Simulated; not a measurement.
Total energies of Cu(CO)(SH) (CHCuOS) from the program at r2SCAN-D4/def2-TZVP, gas phase (1 Eh = 27.2114 eV = 2625.5 kJ/mol). The reference geometry is relaxed at r2SCAN-D4/def2-SVP.

```
atom   x (Å)   y (Å)   z (Å)
 Cu1   0.156  -0.175   0.142
  C2  -0.121  -0.918  -1.460
  O3  -0.306  -1.380  -2.487
  S4   0.500   0.687   2.059
  H5  -0.228   1.786   1.746
```

| state | geometry | energy (Eh) |
| --- | --- | --- |
| charge 0 singlet | reference | -2152.67253 |
| charge 1 doublet | reference | -2152.35226 |
| free Cu atom (doublet) | – | -1640.46806 |
| free C atom (triplet) | – | -37.83292 |
| free O atom (triplet) | – | -75.05861 |
| free S atom (triplet) | – | -398.08366 |
| free H atom (doublet) | – | -0.49993 |

(1) Work out the vertical ionisation energy to the doublet.

(2) What is the binding energy per atom against free atoms?

(1) E(charge 1 doublet) − E(charge 0 singlet) = -2152.35226 − (-2152.67253) = 0.32027 Eh = 8.71 eV. For comparison, −ε of the highest occupied level is 5.75 eV at this level, 2.96 eV less.

(2) Atoms: 1 × (-1640.46806) + 1 × (-37.83292) + 1 × (-75.05861) + 1 × (-398.08366) + 1 × (-0.49993) = -2151.94318 Eh. Binding: -2151.94318 − (-2152.67253) = 0.72935 Eh = 19.85 eV, or 3.97 eV for each of 5 atoms (no zero-point energy, no counterpoise term).

Of two timed runs behind this (r2SCAN-D4/def2-TZVP single point; inputs of 5 atoms), the shorter took 2.6 s of wall time and the longer 5.5 s, on 4 threads of Arm Neoverse V2. Launch command: `dft run in.yaml --threads 4 --pin off --events-out ev --progress --plain --max-ram 3916MiB`. The hosts were shared, so the times are rough. The program was a development build.
